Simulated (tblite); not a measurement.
Compound: C5H7NOSi.
Geometry (GFN2-xTB, Å), atoms numbered from 1 in this order:
```xyz
15
C5H7NOSi angstrom
N      3.4597    1.2384    0.4210
C      2.3849    0.8905    0.2186
C      1.0713    0.4547   -0.0437
C      0.0134    1.1784    0.3519
C     -1.3826    0.7684    0.0774
Si    -1.4824   -1.1206    0.3910
O     -0.1072   -1.6667   -0.2753
C      0.9412   -0.8661   -0.7574
H      0.1821    2.0847    0.9189
H     -1.6011    0.9320   -0.9811
H     -2.0831    1.3700    0.6498
H     -1.4638   -1.3909    1.8258
H     -2.5802   -1.7356   -0.3430
H      1.8668   -1.4413   -0.6459
H      0.7767   -0.6879   -1.8298
```

Calculated harmonic vibrations of the isolated species, GFN2-xTB (tblite), most abundant isotopes, no scaling. Errors from tens to a few hundred cm⁻¹ against measured bands are possible. Modes of hydrogen on silicon can be 10 to 20 % off. One conformer, not necessarily the lowest.

Harmonic wavenumbers (cm⁻¹): 63.1, 67.4, 149.0, 169.1, 297.6, 357.7, 415.3, 468.3, 522.1, 551.2, 574.2, 596.8, 677.6, 711.7, 754.1, 773.1, 810.4, 828.9, 865.1, 973.8, 1073.7, 1110.6, 1122.2, 1169.6, 1209.9, 1234.4, 1298.1, 1328.4, 1456.5, 1462.3, 1647.7, 2288.3, 2321.0, 2365.8, 2870.3, 2940.1, 2944.5, 3032.4, 3056.3.

A = 3986, B = 1170, C = 973.2 MHz; mass 125.030 u (most abundant isotopes); point group C1, symmetry number 1.

Question: What is the zero-point energy?

Answer: ½Σν̃ = 23279 cm⁻¹ = 66.56 kcal/mol.

Question: Entropy at 400 K, 1 bar (ideal gas, RRHO, classical rotation)?

Answer: Translation 41.87, rotation 29.53, vibration 30.85: S = 102.2 cal/(mol K).

Question: And Cp and H(400 K) − H(0)?

Answer: Cp = 41.68 cal/(mol K), of which vibrations give 33.73 (their classical limit is 39 R = 77.5); H(400 K) − H(0) = 9.80 kcal/mol without the zero-point energy, 6.62 from vibrations.

Question: Which modes carry the vibrational entropy at 400 K?

Answer: 63.1 cm⁻¹: 4.94; 67.4 cm⁻¹: 4.81; 149.0 cm⁻¹: 3.25; 169.1 cm⁻¹: 3.01; 297.6 cm⁻¹: 1.94; 357.7 cm⁻¹: 1.62 cal/(mol K); the other 33 give 11.28 together.

Question: What must be added to the electronic energy to get the Gibbs energy at 400 K and 1 bar?

Answer: ZPE + [H(400 K) − H(0)] − T·S = 66.56 + 9.80 − 40.90 = 35.46 kcal/mol.

Question: Blend soft modes into free rotors: weight 1/[1 + (100 cm⁻¹/ν̃)⁴] for the oscillator and the rest for a rotor with moment μB/(μ + B), μ = h/(8π²ν), B = 10⁻⁴⁴ kg m². What vibrational entropy results?

Answer: 28.53 cal/(mol K) in place of 30.85, which changes −T·S at 400 K by +0.93 kcal/mol.

Question: How do the functions run with temperature in this model?

Answer: 
| T (K) | S (cal/(mol K)) | Cp (cal/(mol K)) | H − H(0) (kcal/mol) | G − H(0) (kcal/mol) | ln q(vib) |
| --- | --- | --- | --- | --- | --- |
| 50 | 57.1 | 11.9 | 0.47 | -2.38 | 0.35 |
| 100 | 66.5 | 15.6 | 1.16 | -5.49 | 1.23 |
| 298.15 | 91.2 | 33.4 | 5.97 | -21.23 | 5.09 |
| 373.15 | 99.4 | 39.6 | 8.71 | -28.39 | 6.63 |
| 500 | 112.3 | 48.3 | 14.31 | -41.83 | 9.28 |
| 750 | 134.2 | 59.8 | 27.94 | -72.73 | 14.35 |
| 1000 | 152.5 | 67.1 | 43.86 | -108.63 | 19.07 |

q(vib) and H(0) count from the zero-point level.

Hindered rotation and anharmonicity are outside this model. Other conformers, if any are populated, would add a mixing term that is left out. The structure is chiral; the term R ln 2 for an equal mix with its mirror image is left out.

The GFN2-xTB harmonic vibrations run behind this (15 atoms in its input) took 1.8 s (wall time) on one thread of Intel Xeon at 2.5 GHz. The host was shared with other jobs, which can slow a run.
